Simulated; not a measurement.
Someone proposes this structure and relaxes it. C2H10OSi2 (intended: SMILES C[SiH2][Si@@H](C)O), torsions set: C1-Si2-Si3-O5 = 60 deg, H6-C1-Si2-Si3 = 60 deg, Si2-Si3-C4-H12 = 60 deg.

```xyz
15

C      0.8024     0.7673     1.8143
Si    -0.4300     1.2557     0.5011
Si    -0.7821    -0.4811    -0.8568
C      0.8323    -0.9750    -1.6518
O     -1.3995    -1.8012     0.0493
H      1.7568     0.4710     1.3332
H      0.4011    -0.0866     2.3979
H      0.9800     1.6275     2.4919
H     -1.6973     1.6447     1.1368
H      0.1028     2.3841    -0.2761
H     -1.7471    -0.1026    -1.8996
H      1.5598    -1.2593    -0.8642
H      1.2330    -0.1213    -2.2357
H      0.6625    -1.8384    -2.3274
H     -2.2749    -1.4847     0.3872
```
Charge 0, spin multiplicity 1.

Calculation: PBE0/def2-TZVP, restricted as run.

After 14 energy evaluations the energy has fallen by 6.08 kcal/mol and the intended bonds are there. The end point (C1): minimum. The set torsions now read 65, 62, 60°.

Final geometry:
```xyz
15

C      0.8554     0.8859     1.9051
Si    -0.4205     1.2911     0.5841
Si    -0.7825    -0.4819    -0.9216
C      0.7942    -1.0965    -1.7025
O     -1.4439    -1.7957    -0.1479
H      1.8310     0.6888     1.4552
H      0.5594    -0.0008     2.4700
H      0.9669     1.7158     2.6063
H     -1.7209     1.6311     1.2385
H      0.0060     2.5035    -0.1766
H     -1.7113     0.0000    -1.9917
H      1.4941    -1.4558    -0.9447
H      1.2809    -0.2978    -2.2682
H      0.5812    -1.9204    -2.3880
H     -2.2903    -1.6673     0.2820
```

Bonds are judged by distance (1.2 times the sum of covalent radii, 1.32 for bridging hydrogen, 1.5 where pieces are held stiffly; atoms across a flat four-ring of two O, N, S or halogen bridges, and doubly bridged s-block atoms, are not joined).
